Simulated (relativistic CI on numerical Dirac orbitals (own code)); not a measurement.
Radial parameters of Cf96+

Computed by Dirac-Coulomb-Breit CI, orbitals from a KLI potential per configuration, model QED (radiative potential, 1s self-energy scaled to tabulated hydrogen-like ionisation energies), unscaled Slater integrals (own radial code, finite nucleus).

Slater integrals F^k, G^k are unscaled and averaged over j, outside the closed core (none); ζ comes from projecting the Hamiltonian with its Breit term on Σ l·s of the shell.

- 1s2s: G^0(1s,2s) = 870000 cm⁻¹; <r>(1s) = 0.01229, <r^2>(1s) = 0.0002139, <r>(2s) = 0.04884, <r^2>(2s) = 0.002889 (bohr units).
- 1s2p: G^1(1s,2p) = 985860, ζ(2p) = 3.2129e+07 cm⁻¹; <r>(1s) = 0.01229, <r^2>(1s) = 0.0002138, <r>(2p) = 0.04541, <r^2>(2p) = 0.002557 (bohr units).
- 1s3s: G^0(1s,3s) = 221130 cm⁻¹; <r>(1s) = 0.01228, <r^2>(1s) = 0.0002136, <r>(3s) = 0.1167, <r^2>(3s) = 0.01573 (bohr units).

Averages of the first 10 configurations, taken without configuration mixing, which lowers the lowest level and can move excited configurations by several eV; other configurations of the list can lie among them:

| Configuration | Parity | States | Average energy above the lowest level (eV) |
| --- | --- | --- | --- |
| 1s² | even | 1 | 2 |
| 1s2s | even | 4 | 111428 |
| 1s2p | odd | 12 | 115516 |
| 1s3s | even | 4 | 133913 |
| 1s3p | odd | 12 | 135127 |
| 1s3d | even | 20 | 135986 |
| 1s4s | even | 4 | 141497 |
| 1s4p | odd | 12 | 142001 |
| 1s4d | even | 20 | 142361 |
| 1s4f | odd | 28 | 142484 |

Time and hardware: a run of the calculation behind this took 3.9 s of wall time on one thread (processor not recorded).
